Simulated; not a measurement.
Values are calculated unless marked as measured or tabulated.
Question: Ionisation of Pa, [Rn] 5f2 6d1 7s2, to Pa+, [Rn] 5f2 7s2, under several functionals. Non-relativistic Kohn-Sham, spin-polarised, spherical densities, point nucleus; open shells are filled with parallel spins first (spin-orbit coupling, left out, can overturn this in heavy ions); a radial shooting solver on a logarithmic mesh with Libxc functionals. The NIST Atomic Spectra Database gives 5.9 eV (semi-empirical). Rank these functionals by the error of their Delta-SCF ionisation energy: AM05; B86b exchange with PBE correlation; exchange-only PBE; LDA (Slater exchange, Perdew-Wang correlation); BLYP; exchange-only r2SCAN; Tao-Mo meta-GGA; RPBE; LDA (Slater exchange, VWN5 correlation); HCTH/407; LDA (Slater exchange, Perdew-Zunger correlation).

Answer: From best to worst: exchange-only r2SCAN 6.439 eV (+0.549); exchange-only PBE 6.446 eV (+0.556); BLYP 7.012 eV (+1.122); RPBE 7.207 eV (+1.317); Tao-Mo meta-GGA 7.224 eV (+1.334); AM05 7.231 eV (+1.341); B86b exchange with PBE correlation 7.257 eV (+1.367); LDA (Slater exchange, Perdew-Zunger correlation) 7.362 eV (+1.472); LDA (Slater exchange, Perdew-Wang correlation) 7.372 eV (+1.482); LDA (Slater exchange, VWN5 correlation) 7.376 eV (+1.486); HCTH/407 7.420 eV (+1.530). Relativity is left out here, which matters for elements this heavy. Open shells are spherical and high-spin; term and fine-structure splittings are not resolved.

Timing: 22 timed runs behind this needed 0.23 to 0.28 s of wall time each (median 0.25 s), on one thread (processor not recorded).
